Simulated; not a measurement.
Species: C$_{3}$H$_{7}$O (charge +1, singlet). It need not be the lowest isomer of its formula. 
Coordinates optimised at B3LYP-D3(BJ)/def2-TZVP:
```xyz
11

C     -1.5399     0.0392     0.0917
C     -0.3619    -0.3754    -0.7785
C      0.9653    -0.1160    -0.2478
O      1.2076     0.4210     0.8677
H     -1.5489    -0.4931     1.0457
H     -1.5540     1.1166     0.2719
H     -2.4705    -0.2075    -0.4151
H     -0.3706     0.0957    -1.7763
H     -0.3656    -1.4490    -1.0337
H      1.8656    -0.3796    -0.8022
H      0.4018     0.6622     1.3748
```
Charge +1, spin multiplicity 1.

Basis-set convergence of Hartree-Fock and MP2 correlation energies (hartree) with the program. Cores are frozen in the correlated levels unless marked. Spin-orbit coupling is left out. Non-relativistic.

```csv
basis,functions,E(HF),"E(corr, MP2)"
cc-pVDZ,91,-192.28665,-0.59051
cc-pVTZ,218,[?],[?]
```

Some entries are withheld; supply them.


- cc-pVTZ, E(HF): -192.34438
- cc-pVTZ, E(corr, MP2): -0.72920
